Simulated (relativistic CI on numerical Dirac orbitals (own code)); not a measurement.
**Line list: Electric-dipole lines, Th40+**

Calculated at this level of theory: Dirac-Coulomb-Breit CI, orbitals from a KLI potential per configuration, model QED, unscaled Slater integrals (own radial code, finite nucleus).

Configuration list (outside the closed core [Ar] 3d10): 4s2.4p6.4d10.4f4, 4s2.4p6.4d9.4f5, 4s2.4p6.4d10.4f3.5s, 4s2.4p5.4d10.4f5, 4s2.4p6.4d10.4f3.5p, 4s2.4p6.4d10.4f2.5s2, 4s2.4p6.4d10.4f2.5s.5p, 4s.4p6.4d10.4f5, 4s2.4p6.4d10.4f3.5d, 4s2.4p6.4d9.4f4.5s, 4s2.4p6.4d10.4f2.5p2, 4s2.4p6.4d10.4f2.5s.5d, 4s2.4p6.4d9.4f3.5s2, 4s2.4p6.4d10.4f3.5f, 4s2.4p6.4d10.4f2.5p.5d, 4s2.4p6.4d10.4f3.5g, 4p6.4d10.4f6, 4s2.4p6.4d10.4f3.6s, 4s2.4p6.4d10.4f3.6p, 4s2.4p6.4d10.4f3.6d. Levels of other configurations are missing.

| λ vac (nm) | Lower | Upper | A (s⁻¹) | log gf | S velocity/length |
| --- | --- | --- | --- | --- | --- |
| 3.7666 | 4s2.4p6.4d10.4f4 5I_4 [1] | 4s2.4p6.4d9.4f5 3F°_4 [384] | 2.68e+10 | -1.29 | 0.67 |
| 3.7802 | 4s2.4p6.4d10.4f4 5I_4 [1] | 4s2.4p6.4d9.4f5 3F°_4 [363] | 3.21e+10 | -1.21 | 0.66 |
| 3.7870 | 4s2.4p6.4d10.4f4 5I_4 [1] | 4s2.4p6.4d9.4f5 3H°_4 [355] | 2.46e+11 | -0.32 | 0.67 |
| 3.7881 | 4s2.4p6.4d10.4f4 5I_4 [1] | 4s2.4p6.4d9.4f5 5F°_5 [351] | 1.73e+10 | -1.39 | 0.70 |
| 3.7891 | 4s2.4p6.4d10.4f4 5I_4 [1] | 4s2.4p6.4d9.4f5 3H°_4 [349] | 8.91e+10 | -0.76 | 0.67 |
| 3.8036 | 4s2.4p6.4d10.4f4 5I_4 [1] | 4s2.4p6.4d9.4f5 5H°_4 [330] | 1.24e+11 | -0.61 | 0.69 |
| 3.8512 | 4s2.4p6.4d10.4f4 3F_2 [2] | 4s2.4p6.4d9.4f5 5F°_1 [360] | 2.89e+11 | -0.71 | 0.66 |
| 3.8644 | 4s2.4p6.4d10.4f4 5I_5 [3] | 4s2.4p6.4d9.4f5 3G°_5 [393] | 4.57e+10 | -0.95 | 0.65 |
| 3.8694 | 4s2.4p6.4d10.4f4 5I_5 [3] | 4s2.4p6.4d9.4f5 3H°_6 [386] | 4.44e+10 | -0.89 | 0.69 |
| 3.8814 | 4s2.4p6.4d10.4f4 5I_5 [3] | 4s2.4p6.4d9.4f5 3K°_6 [368] | 1.92e+10 | -1.25 | 0.67 |
| 3.8855 | 4s2.4p6.4d10.4f4 5I_4 [1] | 4s2.4p6.4d9.4f5 5G°_3 [242] | 2.69e+10 | -1.37 | 0.64 |
| 3.8870 | 4s2.4p6.4d10.4f4 5I_5 [3] | 4s2.4p6.4d9.4f5 3H°_6 [359] | 4.60e+10 | -0.87 | 0.69 |
| 3.8873 | 4s2.4p6.4d10.4f4 5I_4 [1] | 4s2.4p6.4d9.4f5 5F°_3 [241] | 2.86e+10 | -1.34 | 0.66 |
| 3.8990 | 4s2.4p6.4d10.4f4 5I_4 [1] | 4s2.4p6.4d9.4f5 5H°_3 [231] | 1.76e+11 | -0.55 | 0.65 |
| 3.9004 | 4s2.4p6.4d10.4f4 3F_2 [2] | 4s2.4p6.4d9.4f5 5D°_2 [303] | 6.08e+10 | -1.16 | 0.68 |
| 3.9058 | 4s2.4p6.4d10.4f4 5I_5 [3] | 4s2.4p6.4d9.4f5 3H°_4 [333] | 5.12e+10 | -0.98 | 0.65 |
| 3.9093 | 4s2.4p6.4d10.4f4 5I_4 [1] | 4s2.4p6.4d9.4f5 5D°_3 [223] | 3.78e+10 | -1.22 | 0.64 |
| 3.9095 | 4s2.4p6.4d10.4f4 5I_4 [4] | 4s2.4p6.4d9.4f5 3D°_3 [395] | 3.94e+10 | -1.20 | 0.64 |
| 3.9101 | 4s2.4p6.4d10.4f4 5I_5 [3] | 4s2.4p6.4d9.4f5 5H°_4 [330] | 1.31e+11 | -0.57 | 0.66 |
| 3.9110 | 4s2.4p6.4d10.4f4 3F_2 [2] | 4s2.4p6.4d9.4f5 5G°_2 [293] | 2.46e+11 | -0.55 | 0.69 |
| 3.9150 | 4s2.4p6.4d10.4f4 5I_4 [4] | 4s2.4p6.4d9.4f5 3G°_3 [389] | 5.37e+10 | -1.06 | 0.65 |
| 3.9157 | 4s2.4p6.4d10.4f4 5I_6 [5] | 4s2.4p6.4d9.4f5 3G°_5 [393] | 5.14e+10 | -0.89 | 0.64 |
| 3.9178 | 4s2.4p6.4d10.4f4 5I_4 [4] | 4s2.4p6.4d9.4f5 3D°_3 [385] | 3.86e+10 | -1.21 | 0.66 |
| 3.9190 | 4s2.4p6.4d10.4f4 5I_4 [4] | 4s2.4p6.4d9.4f5 3H°_5 [382] | 2.13e+10 | -1.27 | 0.68 |
| 3.9487 | 4s2.4p6.4d10.4f4 5I_5 [3] | 4s2.4p6.4d9.4f5 3H°_6 [291] | 2.59e+10 | -1.10 | 0.68 |
| 3.9495 | 4s2.4p6.4d10.4f4 3K_7 [7] | 4s2.4p6.4d9.4f5 5I°_7 [370] | 2.08e+10 | -1.14 | 0.65 |
| 3.9734 | 4s2.4p6.4d10.4f4 3F_2 [2] | 4s2.4p6.4d9.4f5 5H°_3 [231] | 3.73e+10 | -1.21 | 0.68 |
| 4.0181 | 4s2.4p6.4d10.4f4 3K_7 [7] | 4s2.4p6.4d9.4f5 3M°_8 [295] | 2.81e+10 | -0.94 | 0.66 |
| 4.0479 | 4s2.4p6.4d10.4f4 3M_8 [9] | 4s2.4p6.4d9.4f5 3M°_9 [279] | 2.78e+10 | -0.89 | 0.67 |
| 4.0734 | 4s2.4p6.4d10.4f4 5I_6 [5] | 4s2.4p6.4d9.4f5 3L°_7 [226] | 1.67e+10 | -1.20 | 0.66 |

Terms are leading LS components. Brackets give the number of a level in order of energy, since labels repeat. The list gives strong lines, with weight on those to low levels, among the lowest 400 of 9864 levels, so that lines to higher ones, which can be the strongest, are missing. Levels whose partners in the same complex of configurations lie outside the list can be far off, and so can their lines. Rates are taken at the computed energies, electric ones in the length gauge. A velocity-to-length ratio far from 1 marks an uncertain rate.

At this charge energies of transitions that change n are usually good to better than 1 %, and those within a shell (Δn = 0) to a few per cent. Terms inside the open d or f shell come out 10 to 20 % too wide with unscaled integrals.

LS names give the leading component of a level, which can be under half, so a name can repeat, a term be missing and a line seem to break the LS rules.

Run time: the run behind this took 23 s (wall time) on one thread (processor not recorded).
